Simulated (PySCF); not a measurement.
Compound: C7H9O2 (doublet state).
Structure used (GFN2-xTB), in Å, numbered top down from 1:
```
atom  x, y, z in Å
C1    -1.6760    1.6343   -0.9736
C2    -0.6958    1.4454   -0.1742
C3     0.1253    0.1149   -0.0055
C4    -0.3711   -0.9714   -0.9466
C5     0.0373   -0.2286    1.4498
C6    -0.6630   -1.2180    1.9772
C7     1.5412    0.5595   -0.3188
O8     2.2082    1.2624    0.3971
O9     1.9842    0.1283   -1.5061
H10   -2.2709    1.1611   -1.7155
H11   -0.3219    2.2141    0.4898
H12    0.1982   -1.8847   -0.7898
H13   -0.2483   -0.6583   -1.9794
H14   -1.4237   -1.1700   -0.7649
H15    0.6094    0.4347    2.0855
H16   -0.6700   -1.3840    3.0407
H17   -1.2513   -1.9001    1.3888
H18    2.8793    0.4669   -1.6662
```

The hyperfine couplings belong to this conformer and change with its torsions.

The species is `[H]/[C]=C\[C@](C)(C=C)C(=O)O` [radical].

Computed, not measured: UKS B3LYP, pcH-1 on C H O, non-relativistic, mean-field spin-orbit, GIAO in PySCF 2.14.0. Geometry: GFN2-xTB, one conformer, isolated molecule. Couplings are sensitive to structure, and on GFN2-xTB geometries they can be far from those on DFT ones. The SCF solution wasn't tested for stability.

(1) Give the principal g shifts and their parts.

(2) At 9.618 GHz, how far is the centre of the isotropic spectrum from where a free electron (g = 2.002319) resonates?

(3) What are the electron Larmor frequencies g μB B/h along the three axes at 1200 mT?

(4) What effective moment and Curie constant follow for a powder?

(5) In a frozen sample, at which fields do the three g values resonate at 9.5, 34, 94 and 263 GHz (hyperfine left aside), and which band first spreads them over more than twice a line width of 0.3 mT?

Answers

(1) 
```csv
Δg (ppm),1,2,3
relativistic mass correction,-147,-147,-147
gauge correction,39,4,-37
orbital Zeeman/spin–orbit,-363,26,743
total,-471,-117,560
```

So g = 2.00185, 2.00220, 2.00288 and g_iso = 2.00231; the tensor is rhombic: the two nearest values differ by 34 % of g3 − g1. Axes: g1 points within 12° of the C1–H10 bond and g2 points within 11° of the C2–C3 bond.

(2) B = hν/(g μB) with μB/h = 13.99624 MHz/mT gives 343.19 mT for the free electron and 343.20 mT at g_iso, the same within 0.01 mT.

(3) 33.6220, 33.6280, 33.6393 GHz for g1, g2 and g3, a range of 17.3 MHz.

(4) With the mean of g² = 4.0092 and S(S+1) = 0.75: μ_eff = √(⟨g²⟩S(S+1)) = 1.734 μB and χT = 0.12505·⟨g²⟩·S(S+1) = 0.376 cm³ K/mol (cgs; spin-Hamiltonian part alone).

(5) 
```
band    GHz  B(g3) mT  B(g2) mT  B(g1) mT  spread mT
   X    9.5    338.89    339.00    339.06       0.17
   Q   34.0   1212.87   1213.28   1213.49       0.62
   W   94.0   3353.22   3354.35   3354.94       1.73
   J  263.0   9381.87   9385.04   9386.70       4.83
```

The spread grows in proportion to the frequency. Q band is the first where it exceeds 0.6 mT.

Largest spin populations (Mulliken): C1 (+1.01), C2 (-0.17) and C3 (+0.10). No atom but C1 exceeds +0.15.

The HOMO–LUMO gaps are 5.82 eV among the α and 4.88 eV among the β orbitals.

Timing: the PySCF run behind this (18 atoms in its input) took 4 min on one thread of Intel Xeon at 2.5 GHz, with a peak memory of 1.1 GiB. The host was shared with other jobs.
